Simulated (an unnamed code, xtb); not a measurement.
One start relaxed at several levels (xtb for GFN2-xTB, else the unnamed code in def2-TZVP; correlated levels with the program's default frozen cores; the unnamed code runs restricted): SiF2Cl2, start shape: tetrahedral.

```xyz
5

Si     0.0139     0.1009    -0.0158
F      0.5289     1.1926     1.1332
F     -0.2406     0.8929    -1.4598
Cl    -1.7893    -0.7960     0.6230
Cl     1.4870    -1.3904    -0.2807
```
Charge 0, spin multiplicity 1.

MP2 started from a stationary point reached with PBE/def2-TZVP. Bonds are judged by distance (1.2 times the sum of covalent radii, 1.32 for bridging hydrogen, 1.5 where pieces are held stiffly; atoms across a flat four-ring of two O, N, S or halogen bridges, and doubly bridged s-block atoms, are not joined).

| level | first stationary point | lowering from it (kcal/mol) | final structure | point group | Cl–Si bonds (Å) | F–Si bonds (Å) | lowest mode (cm⁻¹) | rough cost (core-s, shared machine) |
|---|---|---|---|---|---|---|---|---|
| GFN2-xTB | minimum | 0.0 | same bonds, tetrahedral | C2v | 1.973 | 1.595 | 129 | - |
| PBE | minimum | 0.0 | same bonds, tetrahedral | C2v | 2.024 | 1.590 | 164 | 60 |
| PBE0 | minimum | 0.0 | same bonds, tetrahedral | C2v | 2.008 | 1.571 | 170 | 100 |
| MP2 | minimum | 0.0 | same bonds, tetrahedral | C2v | (withheld) | (withheld) | (withheld) | 300 (from a pre-relaxed start) |

**Question.** Estimate the withheld MP2 entries.

**Answer.** 
- MP2, Cl–Si bonds (Å): 2.009
- MP2, F–Si bonds (Å): 1.574
- MP2, lowest mode (cm⁻¹): 175
